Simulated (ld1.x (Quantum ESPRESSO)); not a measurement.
## Po TM: all-electron and pseudo phase curves

- Element: polonium (Po)
- Generator: ld1.x (Quantum ESPRESSO) 7.5
- Type: norm-conserving Troullier–Martins (Kleinman–Bylander form)
- Functional: PBE
- Relativity: fully relativistic
- Frozen core: [Xe] 4f14 5d10
- Valence charge: 6
- Reference configuration: 6s1.5 6p4.5
- Partial waves: 6s (bound): rc 1.35 bohr; 6p (bound): rc 2.15 bohr
- Local potential: all-electron potential smoothed inside 1.20 bohr (lloc = -1)
- Core correction: Bessel-smoothed model core, default radius (core density twice the valence density)

Open shells are filled in proportion to 2j + 1 (rel_dist='average').

The phase is arctan(r·u′/u) with u = r·R(r), unwrapped; energies in Ry, scanned from -3 to 5 Ry. A pole is an energy at which the radial function vanishes at the test radius. The pseudo phase is shifted by a multiple of π to meet the all-electron one at the reference energy, and phase errors are pseudo minus all-electron; the curves can meet again beyond the range given. Levels narrower than the energy grid can be missing from the lists of poles.

| channel | radius (bohr) | reference energy (Ry) | poles, all-electron | poles, pseudo | unbroken range about the reference energy with phases within 0.05 rad | phase error 1 Ry above the reference energy (rad) |
| --- | --- | --- | --- | --- | --- | --- |
| s | 2.34 | -1.27 | 0.49 | 0.45, 4.91 | below 2.4 | -0.002 |
| p1/2 | 2.34 | -0.57 | 1.98 | 1.85 | below 3.7 | -0.004 |
| p3/2 | 2.34 | -0.39 | 2.96 | 2.48 | below 2.9 | -0.013 |

Note: ghost states, extra bound levels that the all-electron valence spectrum of the same l lacks: s at -169.4 eV, p3/2 at -132.9 eV, p1/2 at -115.7 eV, d at -63.3 eV. A true bound ghost makes a file unfit for plane-wave use.

Phases in the p1/2 channel:

```csv
E (Ry),all-electron,pseudo
-3.00,1.238,1.236
-2.76,1.212,1.210
-2.52,1.181,1.178
-2.28,1.140,1.138
-2.04,1.087,1.085
-1.80,1.015,1.012
-1.56,0.911,0.908
-1.32,0.752,0.749
-1.08,0.498,0.496
-0.84,0.104,0.103
-0.60,-0.377,-0.377
-0.36,-0.774,-0.774
-0.12,-1.030,-1.031
0.12,-1.190,-1.193
0.36,-1.296,-1.299
0.60,-1.370,-1.375
0.84,-1.425,-1.430
1.08,-1.467,-1.474
1.32,-1.502,-1.509
1.56,-1.530,-1.539
1.80,-1.555,-1.565
2.04,-1.576,-1.589
2.28,-1.596,-1.611
2.52,-1.614,-1.632
2.76,-1.631,-1.652
3.00,-1.647,-1.673
3.24,-1.664,-1.695
3.48,-1.680,-1.719
3.72,-1.697,-1.746
3.96,-1.715,-1.777
4.20,-1.734,-1.815
4.44,-1.755,-1.864
4.68,-1.779,-1.931
4.92,-1.806,-2.027
```

The phases are scanned on a grid, which can step over a narrow ghost, so a range of agreement may be shorter than given.

Time and hardware: the run behind this took 1.9 s on one thread (processor not recorded).
